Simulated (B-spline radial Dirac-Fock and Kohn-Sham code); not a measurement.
# Photoemission from Ac at 5980 eV, detector at θ = 54.7°, φ = 0°

System: atomic actinium in the configuration [Rn] 6d1 7s2. Method: Dirac-Hartree-Slater photoionisation with a Latter tail; cross sections with all multipoles, angular parameters from the dipole term and its interference with E2. Computed with an atomic code on a B-spline grid. Thresholds are tabulated edges, those marked * orbital energies of the model. For linearly polarised light dσ/dΩ = σ/(4π) [1 + β P₂(cos θ) + (δ + γ cos²θ) sin θ cos φ], with θ from the polarisation vector and φ the angle between the beam and the projection of the electron momentum on the plane normal to the polarisation. The dipole factor is 1 + βP₂ and the non-dipole term is the rest of the bracket. Open shells are filled statistically over j.

```
subshell  threshold (eV)  σ (kb)     β      γ       δ  dipole factor  non-dipole term  dσ/dΩ (kb/sr)
      3s          5002.0    11.1  1.80   1.24  -0.001          1.002           +0.338           1.19
   3p1/2          4656.0    16.7  1.37   0.41   0.041          1.001           +0.144           1.52
   3p3/2          3909.0    38.0  1.48   0.01   0.016          1.001           +0.016           3.07
   3d3/2          3370.0    43.6  1.20   0.06   0.080          1.001           +0.081           3.75
   3d5/2          3219.0    58.0  1.22   0.18   0.075          1.001           +0.111           5.14
      4s          1269.0    3.75  1.84   0.20  -0.004          1.002           +0.051          0.314
   4p1/2          1080.0    4.80  1.69   0.00  -0.009          1.001           -0.008          0.379
   4p3/2           890.0    9.68  1.73  -0.03   0.012          1.002           +0.001          0.773
   4d3/2           675.0    8.24  1.41   0.49   0.073          1.001           +0.194          0.783
   4d5/2           639.0    10.9  1.32   0.57   0.073          1.001           +0.216           1.06
   4f5/2           319.0    2.30  0.96   1.11   0.243          1.001           +0.502          0.275
   4f7/2           319.0    2.83  0.92   1.13   0.249          1.001           +0.511          0.340
      5s           272.0   0.978  1.85   0.09  -0.005          1.002           +0.020         0.0795
   5p1/2           215.0    1.15  1.71   0.01  -0.010          1.002           -0.006         0.0912
   5p3/2           167.0    2.22  1.76   0.00   0.012          1.002           +0.011          0.179
   5d3/2           80.00    1.45  1.43   0.56   0.070          1.001           +0.210          0.140
   5d5/2           80.00    1.91  1.33   0.63   0.071          1.001           +0.230          0.187
      6s          44.60*   0.199  1.85   0.07  -0.005          1.002           +0.014         0.0161
   6p1/2          28.75*   0.199  1.72   0.01  -0.010          1.002           -0.005         0.0158
   6p3/2          21.37*   0.358  1.77   0.01   0.012          1.002           +0.013         0.0289
   6d3/2           4.08*  0.0107  1.44   0.57   0.069          1.001           +0.212        0.00104
   6d5/2           3.62*  0.0130  1.33   0.64   0.070          1.001           +0.232        0.00127
      7s           5.18*  0.0216  1.85   0.06  -0.005          1.002           +0.013        0.00175
```
